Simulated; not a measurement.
A made-up structure of C₂H₂OTe, closed shell:

```xyz
6
angstrom
C 1.3659 0.1257 -0.1089
C 0.5160 -0.3174 0.3001
O -0.3748 -0.8016 0.7910
Te -1.7214 -0.6253 -0.4623
H 2.1231 0.5084 -0.4587
H -1.9088 1.1102 -0.0612
```

It is relaxed with PBE-D4/def2-SVP and then PBE0-D4/def2-TZVP. Atoms count as bonded within 1.22 times the sum of their covalent radii (H–H: 0.88 Å). The end point is not checked to be a true minimum.

Does its bonding change? (Judge from chemistry; the calculation decides.)

Computed: Yes. Formed: none; broken: C2–Te4.

Where it ends: The first stage lowers the energy by 5.61 eV in 8 steps. It ends as C₂H₂OTe ([CH][C][O][TeH]):
```json
{"atom": "C1", "x (Å)": "1.6869", "y (Å)": "0.1375", "z (Å)": "-0.1111"}
{"atom": "C2", "x (Å)": "0.6310", "y (Å)": "-0.2846", "z (Å)": "0.2765"}
{"atom": "O3", "x (Å)": "-0.4769", "y (Å)": "-0.7445", "z (Å)": "0.7404"}
{"atom": "Te4", "x (Å)": "-2.1232", "y (Å)": "-0.6090", "z (Å)": "-0.4119"}
{"atom": "H5", "x (Å)": "2.6279", "y (Å)": "0.5021", "z (Å)": "-0.4422"}
{"atom": "H6", "x (Å)": "-2.3458", "y (Å)": "0.9985", "z (Å)": "-0.0518"}
```

Labels in which every atom is bracketed show which atoms are joined, not bond orders.

For scale, one of the runs: PBE0-D4/def2-TZVP relaxation, 155 basis functions, launched by `dft run in.yaml --threads 2 --pin off --events-out ev --progress --plain --max-ram 4352MiB`. Hardware: 2 CPU threads of an Intel Xeon Platinum 8259CL, shared host. Wall time about 27 s.
